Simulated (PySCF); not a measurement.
Bonds (- single, = double, # triple, : aromatic): O1=C2, C2-C3, C3-C4, C4-C5, C5-C6, C6-C7, C7-C8, C8-C9, C9-C10, C10-C11, C11-C12, C12-C2. C3 carries H13, H14; C4 carries H15, H16; C5 carries H17, H18; C6 carries H19, H20; C7 carries H21, H22; C8 carries H23, H24; C9 carries H25, H26; C10 carries H27, H28; C11 carries H29, H30; C12 carries H31, H32.

Geometry: PBE0-D3(BJ)/def2-SVP; GIAO shifts from PySCF 2.14.0 with density-fitted response routines, gas phase, non-relativistic, averaged over equivalent atoms.

At wB97X-D/pcSseg-1 (304 basis functions, 2.6 min wall time on 1 thread of an Intel Xeon Platinum 8488C, shared host):
```
          atoms  δ (ppm)
             O1    665.8
             C2    220.6
         C3/C12     42.4
         C5/C10     26.0
          C7/C8     26.0
         C4/C11     24.2
          C6/C9     23.2
H13/H14/H31/H32     2.27
H15/H16/H29/H30     1.66
H17/H18/H27/H28     1.38
H19/H20/H25/H26     1.05
H21/H22/H23/H24     1.04
```

δ = σ(ref) − σ, references computed at the same level: ¹⁷O (σref 333.19) vs H2O; ¹³C (σref 184.54) and ¹H (σref 31.38) vs TMS.

Task: What do these become at PBE0/pcSseg-1?

Result: 
```
          atoms  δ at PBE0/pcSseg-1  change
             O1               668.9    +3.1
             C2               219.2    -1.4
         C3/C12                42.2    -0.2
         C5/C10                26.5    +0.5
          C7/C8                26.3    +0.3
         C4/C11                24.6    +0.4
          C6/C9                23.6    +0.4
H13/H14/H31/H32                2.32   +0.05
H15/H16/H29/H30                1.70   +0.04
H17/H18/H27/H28                1.42   +0.04
H19/H20/H25/H26                1.08   +0.03
H21/H22/H23/H24                1.08   +0.04
```

Shifts are taken against calculated references (same method and geometry level): ¹⁷O (σ = 334.56 ppm) against H2O; ¹³C (σ = 184.41 ppm) and ¹H (σ = 31.27 ppm) against TMS.

The largest change is at O1 (ketone oxygen). Cost: 304 basis functions, 3 min wall time on 1 thread of an Intel Xeon Platinum 8488C, shared host. The order of the carbon signals is the same at both levels.

The carbons averaged at δ 26.0 differ by 8 ppm in this conformer. Unscaled 17O shifts of doubly bonded oxygen tend to come out too high, by tens of ppm or more. Experimental scales use liquid or dissolved standards, which lie at an offset from isolated H2O (liquid H2O: subtract about 36 ppm).
